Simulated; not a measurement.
One start relaxed at several levels (unnamed code in def2-TZVP with def2 ECPs; no orbitals frozen; PBE unrestricted, r2SCAN unrestricted, B3LYP (VWN5) unrestricted, PBE0 unrestricted, CCSD(T) unrestricted): RhH3, multiplicity 1.

```xyz
4

Rh    -0.0216    -0.0209     0.0040
H      1.7150    -0.0254     0.0070
H     -0.8565     1.5438     0.0058
H     -0.8369    -1.4975    -0.0168
```
Charge 0, spin multiplicity 1.

CCSD(T) started from a stationary point reached with PBE0/def2-TZVP with def2 ECPs. Bonds are judged by distance (1.2 times the sum of covalent radii, 1.32 for bridging hydrogen, 1.5 where pieces are held stiffly; atoms across a flat four-ring of two O, N, S or halogen bridges, and doubly bridged s-block atoms, are not joined).

```json
[
 {"level": "PBE", "first stationary point": "minimum", "lowering from it (kcal/mol)": "0.0", "final structure": "same bonds, pyramidal, angles summing to 251°", "point group": "C3v", "Rh–H bonds (Å)": "1.518", "lowest mode (cm⁻¹)": "712", "rough cost (core-s, shared machine)": "20"},
 {"level": "r2SCAN", "first stationary point": "minimum", "lowering from it (kcal/mol)": "0.0", "final structure": "same bonds, pyramidal, angles summing to 253°", "point group": "C3v", "Rh–H bonds (Å)": "1.506", "lowest mode (cm⁻¹)": "750", "rough cost (core-s, shared machine)": "40"},
 {"level": "B3LYP (VWN5)", "first stationary point": "minimum", "lowering from it (kcal/mol)": "0.0", "final structure": "same bonds, pyramidal, angles summing to 254°", "point group": "C3v", "Rh–H bonds (Å)": "1.516", "lowest mode (cm⁻¹)": "739", "rough cost (core-s, shared machine)": "30"},
 {"level": "PBE0", "first stationary point": "minimum", "lowering from it (kcal/mol)": "0.0", "final structure": "same bonds, pyramidal, angles summing to 249°", "point group": "C3v", "Rh–H bonds (Å)": "1.505", "lowest mode (cm⁻¹)": "742", "rough cost (core-s, shared machine)": "30"},
 {"level": "CCSD(T)", "first stationary point": "minimum", "lowering from it (kcal/mol)": "0.0", "final structure": "same bonds, pyramidal, angles summing to 251°", "point group": "C3v", "Rh–H bonds (Å)": "1.508", "lowest mode (cm⁻¹)": "727", "rough cost (core-s, shared machine)": "300 (from a pre-relaxed start)"}
]
```

No other multiplicity that converged ends lower. Spin–orbit coupling is left out, which matters for heavy atoms.
PBE, r2SCAN, B3LYP (VWN5), PBE0: At the end point <S²> = 0.00.
CCSD(T): At the end point <S²> of the reference = 0.00.
CCSD(T): Frozen orbitals beyond the core potentials: 0.
